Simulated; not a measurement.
All-electron atom: the fermium ion Fm3+ in [Rn] 5f11.

All-electron calculation, Dirac Kohn-Sham, Slater X-alpha with alpha = 0.795, spin-unpolarised, spherical densities, finite nucleus; open shells are shared between the two j in proportion to 2j + 1; Fermi nuclear charge, rms radius 5.89 fm (estimated from 0.836 A^(1/3) + 0.57 fm). Program: a radial shooting solver on a logarithmic mesh with Libxc functionals.

Energy parts (eV):
| part | energy |
|---|---|
| total | -951159.09 |
| kinetic | 1224006.46 |
| electron-nucleus | -2506155.24 |
| Hartree | 348309.07 |
| exchange | -17319.38 |

Orbitals (lengths in bohr, moments of r in powers of bohr; r(max) is where P^2 peaks):
orbital,occ.,eigenvalue (eV),r(max),small-component weight
1s1/2,2,-142304.9,0.006923,1.55e-01
2s1/2,2,-27519.35,0.04252,3.73e-02
2p1/2,2,-26677.25,0.02948,3.76e-02
2p3/2,4,-20814.41,0.03952,3.05e-02
3s1/2,2,-7158.726,0.1206,1.30e-02
3p1/2,2,-6760.391,0.1109,1.30e-02
3p3/2,4,-5378.860,0.1306,1.09e-02
3d3/2,4,-4745.255,0.09964,1.08e-02
3d5/2,6,-4479.213,0.1047,1.03e-02
4s1/2,2,-1934.366,0.2672,4.87e-03
4p1/2,2,-1747.413,0.2621,4.78e-03
4p3/2,4,-1371.428,0.2993,3.97e-03
4d3/2,4,-1074.124,0.2857,3.76e-03
4d5/2,6,-1007.188,0.2960,3.57e-03
4f5/2,6,-614.6336,0.2465,3.23e-03
4f7/2,8,-595.9643,0.2509,3.16e-03
5s1/2,2,-469.0705,0.5426,1.70e-03
5p1/2,2,-391.2056,0.5529,1.60e-03
5p3/2,4,-293.0615,0.6270,1.29e-03
5d3/2,4,-178.4147,0.6627,1.07e-03
5d5/2,6,-163.8195,0.6859,1.01e-03
5f5/2,4.71429,-37.7661,0.8062,5.64e-04
5f7/2,6.28571,-35.5987,0.8228,5.37e-04
6s1/2,2,-90.5180,1.132,4.21e-04
6p1/2,2,-66.7209,1.220,3.44e-04
6p3/2,4,-50.5912,1.427,2.46e-04

The highest occupied level is 5f7/2 at -35.599 eV. The density falls to 0.001 e/bohr^3 at r = 3.28 bohr. For comparison, the ionisation energy in NIST's Atomic Spectra Database is 39.3 eV (semi-empirical). In exact Kohn-Sham theory the highest level is minus the ionisation energy, but local and semilocal functionals leave it too shallow, through self-interaction and a potential that decays too fast; potentials with the right tail come closer.

Beside tabulated values, note that spin-unpolarised runs miss the spin-polarisation part of the exchange energy of open shells.

Timing: the calculation behind this needed 0.25 s of wall time on one thread (processor not recorded).
